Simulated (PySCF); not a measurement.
Excitations are Tamm–Dancoff values on a coarser integration grid. The basis has no diffuse functions, so Rydberg states are missing or too high.

## CH3B2N (charge 0, multiplicity 1)

Calculation: PBE0-D3(BJ)/def2-TZVP run with PySCF 2.14.0. In this run the bonds changed from the drawn structure B=BC=N.

```json
{
 "HOMO": "-6.26 eV",
 "dipole_moment": "2.05 D",
 "LUMO": "-2.09 eV",
 "HOMO–LUMO gap": "4.17 eV",
 "S1 excitation (TDA)": "2.94 eV",
 "S1 oscillator strength": "0.000",
 "brightest of the four lowest singlets (TDA)": "3.93 eV",
 "T1 excitation (TDA)": "1.74 eV",
 "S1–T1 gap (TDA)": "1.20 eV",
 "vertical ionisation energy (Delta-SCF)": "8.34 eV",
 "total_energy": "-144.1112 Ha",
 "cost": "about 60 core-seconds (a rough figure)"
}
```

```xyz
7

B      1.7196     0.4223    -0.2537
B      0.3472    -0.0248    -0.0004
C     -0.9983    -0.4009     0.2855
N     -2.0976    -0.8187     0.5128
H      2.8360     0.7951    -0.2708
H      1.1265     0.2764     1.0193
H     -2.9334    -0.2495     0.5957
```
